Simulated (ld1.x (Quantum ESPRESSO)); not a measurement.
## Building the TM potential for Tl (Z = 81) (PBE, scalar-relativistic).

thallium, norm-conserving Troullier–Martins (Kleinman–Bylander form), made with ld1.x (Quantum ESPRESSO) 7.5 (PBE, scalar-relativistic). Core [Xe] 4f14, reference 5d10 6s1.5 6p0 (charge +1.5). Waves: 6p (bound, empty): rc 2.78 bohr; 5d (bound): rc 1.90 bohr; 6s (bound): rc 2.04 bohr. Local part: the s channel. Core correction: none.

All-electron outer shells of the reference configuration (PBE, scalar-relativistic, ld1.x):

```tsv
shell	level (eV)	outermost node (bohr)	outermost maximum (bohr)
5p	-88.58	0.50	0.91
5d	-27.85	0.53	1.11
6s	-20.76	1.04	2.02
6p	-12.01	1.22	2.60
```

**Question.** Does the generator finish with these settings?

**Answer.** Yes, a potential is produced and its reference levels are reproduced.

**Question.** Estimate the cutoffs (Ry, on a coarse ladder) from which the occupation-weighted sum of valence levels, in a spherical-Bessel basis at the reference potential, stays within 10 and 1 mRy of its value at 400 Ry.

**Answer.** 50 Ry and 80 Ry.

**Question.** Does the potential have ghost states?

**Answer.** No extra level below or beside the all-electron valence levels (p, d, s, f tested).

**Question.** Which valence shell sets the plane-wave cutoff?

**Answer.** 5d: its level needs 50 Ry to come within 1 mRy, against 30 Ry for 6s.

**Question.** Tests: 5d10 6s2 6p1; 5d10 6s2 6p0; 5d10 6s1 6p0; 5d9 6s2 6p1; 5d9 6s0 6p0; 5d10 6s2 6p0.5; 5d10 6s1 6p1. Which has the largest error in its energy relative to the reference configuration, and how large is it?

**Answer.** 5d9 6s2 6p1, with -148 meV (all-electron minus pseudo) on +6.81 eV.

Run time: the run behind this needed 4.5 s of wall time on one thread (processor not recorded).
